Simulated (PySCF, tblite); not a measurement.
Isomers of C3H12NSi2 (doublet state). Level: GFN2-xTB in tblite, geometry and Hessian alike; calculated harmonic values, unscaled, isolated species. Against measured fundamentals such values can be off by several per cent, at times by over 20. Modes of hydrogen on silicon can be 10 to 20 % off. One conformer each. Open shells enter through the occupations alone, without spin polarisation, and single modes of such species can be off by tens of per cent.

Electronic energies: B3LYP/pcH-1 single points on the GFN2-xTB geometries (PySCF, gas phase).

```csv
SMILES,"electronic energy, lowest = 0 (kcal/mol)"
C[C](C)N([SiH3])[SiH3],12.8
C[CH][Si@@](C)(N)[SiH3],0.0
[CH2]N(CC)[SiH2][SiH3],28.0
```

Problem. How do GFN2-xTB zero-point energies change the relative energies?

Solution. 
```
                 SMILES  ZPE (kcal/mol)  of it from modes above 1550 cm⁻¹  electronic (kcal/mol)  with ZPE, lowest = 0 (kcal/mol)  lowest mode (cm⁻¹)  rings
C[CH][Si@@](C)(N)[SiH3]            86.3                              49.6                    0.0                              0.0                  37      0
 C[C](C)N([SiH3])[SiH3]            83.0                              44.6                   12.8                              9.5                  45      0
 [CH2]N(CC)[SiH2][SiH3]            84.7                              46.0                   28.0                             26.5                  41      0
```

The zero-point energies span 3.3 kcal/mol, from `C[C](C)N([SiH3])[SiH3]` to `C[CH][Si@@](C)(N)[SiH3]`. The order is unchanged.

Problem. And how do the electronic energies of GFN2-xTB itself compare?

Solution. `C[CH][Si@@](C)(N)[SiH3]` 48.0; `C[C](C)N([SiH3])[SiH3]` 0.0; `[CH2]N(CC)[SiH2][SiH3]` 29.4 kcal/mol, lowest = 0. Against the energies above, taken from the same isomer `C[CH][Si@@](C)(N)[SiH3]`, the largest difference is 60.8 kcal/mol.

Problem. What do entropy and thermal enthalpy add at 298.15 K and 1 bar (rigid rotor, harmonic oscillator, one conformer each)?

Solution. 
```csv
SMILES,point group,symmetry number,S (cal/(mol K)),H − H(0) (kcal/mol),ZPE + H − H(0) − TS (kcal/mol)
C[CH][Si@@](C)(N)[SiH3],C1,1,110.4,8.32,61.7
C[C](C)N([SiH3])[SiH3],C2,2,101.6,7.54,60.2
[CH2]N(CC)[SiH2][SiH3],C1,1,102.0,7.38,61.7
```

S holds R ln(2S + 1) for the spin.

Wall time of the runs with 18 atoms in the input: PySCF (3 runs), 90 to 96 s each. They ran on one thread of Arm Neoverse V1 or Arm Neoverse V2. The times give a sense of scale. The hosts were shared with other jobs.
